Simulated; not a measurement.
Species: Sg2+. Configuration: [Rn] 5f14 6d3 7f1 (not the ground configuration). Calculated with a radial shooting solver on a logarithmic mesh with Libxc functionals: non-relativistic Kohn-Sham, PBE, spin-polarised, spherical densities, point nucleus; open shells are filled with parallel spins first (spin-orbit coupling, left out, can overturn this in heavy ions); relativity is left out, which matters for an element this heavy.

X-ray form factor f0, the Fourier transform of the density (f0(0) = 104):

| sin(theta)/lambda (1/angstrom) | f0 (electrons) |
|---|---|
| 0.05 | 102.160 |
| 0.1 | 99.369 |
| 0.15 | 95.317 |
| 0.2 | 90.533 |
| 0.25 | 85.549 |
| 0.3 | 80.647 |
| 0.4 | 71.705 |
| 0.5 | 64.131 |
| 0.6 | 57.741 |
| 0.8 | 47.675 |
| 1 | 40.445 |
| 1.25 | 34.110 |
| 1.5 | 29.247 |
| 2 | 21.242 |

The run behind this took 0.43 s on one thread (processor not recorded).
